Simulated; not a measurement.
The numbers below are computed, except where a source is named.
K I, 19 electrons, occupied as [Ar] 4s1. Level of theory: Dirac Kohn-Sham, RPBE, spin-unpolarised, spherical densities, point nucleus (a radial shooting solver on a logarithmic mesh with Libxc functionals).

Normalised radial functions P(r) = r R(r) (large component), r in bohr:

```
   r/bohr * 2p3/2, o 3p1/2, + 4p1/2 (the largest magnitude, 1.62, reaches the edge; | marks zero, & curves that meet)
  0.00406                             &
 0.005458                             &
  0.00728                             &
 0.009709                             &
  0.01305                             &*
  0.01741                             &*
  0.02322                             +o*
  0.03122                             +o *
  0.04164                             +o  *
  0.05554                             + o    *
  0.07467                             |+ o      *
  0.09959                             |+   o        *
   0.1328                             |+    o            *
   0.1786                             |+     o                *
   0.2382                             |+     o                   *
   0.3177                             |+   o                    *
   0.4271                             +o                    *
   0.5697                        o   +|              *
   0.7598                  o        + |      *
    1.022              o            + |  *
    1.363               o           + |*
    1.817                  o          &
    2.424                       o     * +
    3.259                          o  *   +
    4.346                            o*     +
    5.797                             &      +
    7.794                             &     +
    10.39                             &   +
    13.86                             & +
    18.64                             &+
    24.86                             &
```

2p3/2: eigenvalue -279.06 eV, 0 radial nodes, <r> = 0.351 bohr, 90 % of the charge inside 0.580 bohr. 3p1/2: eigenvalue -19.013 eV, 1 radial node at r = 0.449 bohr, <r> = 1.43 bohr, 90 % of the charge inside 2.23 bohr. 4p1/2 (empty): eigenvalue -0.831 eV, 2 radial nodes at r = 0.442, 1.87 bohr, <r> = 7.31 bohr, 90 % of the charge inside 11.2 bohr.

Run time: the run behind this took 0.09 s (wall time) on one thread of Arm Neoverse V2. The host was shared with other jobs.
